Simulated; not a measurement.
# What each rung costs, and what it gives

Saddle point of CH6ClMgN, singlet (CH₃ClMg ([CH3][Mg][Cl]) + NH₃ → MgNH₂Cl ([NH2][Mg][Cl]) + CH₄ (still joined by a long Mg–C bond); bonds formed: C2–H4; dative contacts that become bonds: Mg1–N5; bonds broken: H4–N5; bonds weakened to dative contacts: Mg1–C2), PBE0-D4/def2-TZVP structure:

```xyz
10
angstrom
Mg -0.3546 -0.8205 -0.8594
C 0.1038 -0.2664 1.2606
Cl -1.0127 -2.7470 -1.6807
H 0.2050 0.6429 0.1488
N 0.1515 1.0997 -1.1109
H -0.8735 -0.5660 1.6621
H 0.4712 0.5132 1.9323
H 0.7868 -1.1162 1.4000
H 1.0372 1.4125 -1.4906
H -0.5148 1.8478 -1.2621
```

Barriers are electronic and count from the start structure reached by relaxing down the imaginary mode.

Program: an electronic-structure code. Basis: as named in each row. Cores are frozen in the correlated methods. The outer core shell of Li, Na, Mg and K is correlated. The def2 sets are not built for correlating such inner shells, so the correlated values are less sure here. B3LYP uses VWN-RPA correlation. Extrapolation: Hartree–Fock as exp(−7.88 √X), correlation as X^−2.97.

Times are rough, for one single point on 4 threads of a shared host (Arm Neoverse V1).

The estimate by CCSD(T) at an estimated basis limit (MP2 extrapolated from triple and quadruple zeta, plus CCSD(T) − MP2 in triple zeta) is 116.3 kJ/mol.

| method | basis | time (s) | barrier (kJ/mol) | method less estimate |
| --- | --- | --- | --- | --- |
| HF | STO-3G | under 1 | 205.1 | 88.8 |
| PBE-D4 | STO-3G | under 1 | 90.9 | -25.3 |
| SPW92 | def2-SVP | under 1 | 79.7 | -36.6 |
| B3LYP-D4 | 6-31G | under 1 | 122.1 | 5.9 |
| PBE-D4 | def2-SVP | under 1 | 98.0 | -18.3 |
| PBE0-D4 | def2-SVP | 1 | 112.2 | -4.1 |
| SPW92 | def2-TZVPP | 1 | 77.9 | -38.4 |
| PBE-D4 | def2-TZVPP | 2 | 95.8 | -20.5 |
| BLYP-D4 | def2-TZVPP | 2 | 105.4 | -10.9 |
| B3LYP-D4 | def2-TZVPP | 2 | 114.4 | -1.9 |
| BHLYP-D4 | def2-TZVPP | 2 | 130.0 | 13.7 |
| CAM-B3LYP-D4 | def2-TZVPP | 2 | 117.5 | 1.3 |
| PBE0-D4 | def2-TZVPP | 3 | 107.8 | -8.4 |
| r2SCAN-D4 | def2-TZVPP | 4 | 100.2 | -16.1 |
| CCSD(T) | def2-SVP | 4 | 133.1 | 16.8 |
| r2SCAN0-D4 | def2-TZVPP | 4 | 110.4 | -5.9 |
| wB97M-V | def2-SVP | 4 | 124.1 | 7.9 |
| PBE-QIDH | def2-TZVPP | 5 | 116.2 | -0.1 |
| B2PLYP | def2-TZVPP | 5 | 117.9 | 1.6 |
| RPA on PBE | def2-TZVPP | 5 | 120.7 | 4.4 |
| wB97X-V | def2-TZVPP | 6 | 119.8 | 3.5 |
| wB97M-V | def2-TZVPP | 8 | 120.9 | 4.6 |
| B97M-V | def2-TZVPP | 8 | 119.4 | 3.1 |
| MP2 | def2-QZVPP | 17 | 111.6 | -4.7 |
| CCSD(T) | def2-TZVPP | 110 | 121.6 | 5.3 |

All methods are single points on the PBE0-D4 structures.

No T1 diagnostic of these runs exceeds 0.010.

Labels in which every atom is bracketed show which atoms are joined, not bond orders.
